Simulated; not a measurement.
CF$_{2}$GeN (`N#[C][Ge]([F])[F]`) radical. Total charge 0; spin multiplicity 2.

```xyz
5

N     1.690    0.966   -1.260
C     0.792    0.549   -0.671
Ge   -0.846    0.024    0.202
F    -1.089   -1.638   -0.165
F    -0.547    0.099    1.894
```

List the harmonic frequencies (cm⁻¹, unscaled) at PBE0-D4/def2-TZVP. (An estimate is asked.)

The calculation gave: 113, 145, 224, 309, 334, 483, 720, 735, 2318.

Is this a minimum?

Yes, all 9 modes are real.

Give the ideal-gas thermochemistry at 298.15 K and 1 bar (rigid rotor, harmonic oscillator; point group Cs, symmetry number 1).

Zero-point energy 32.2 kJ/mol; H(298) − E = 50.3 kJ/mol; entropy 337.0 J/(mol·K), of which translation 170.2, rotation 112.0, vibration 49.1, electronic 5.8; G(298) − E = -50.2 kJ/mol.

Rotational constants (cm⁻¹)?

0.1918, 0.08711, 0.06769.

Wall-clock times of runs on this molecule (5 atoms): PBE0-D4/def2-TZVP relaxation, 48 s; PBE0-D4/def2-TZVP vibrational analysis, 3 min. They ran on 2 threads (processor not recorded). The program was a development build.
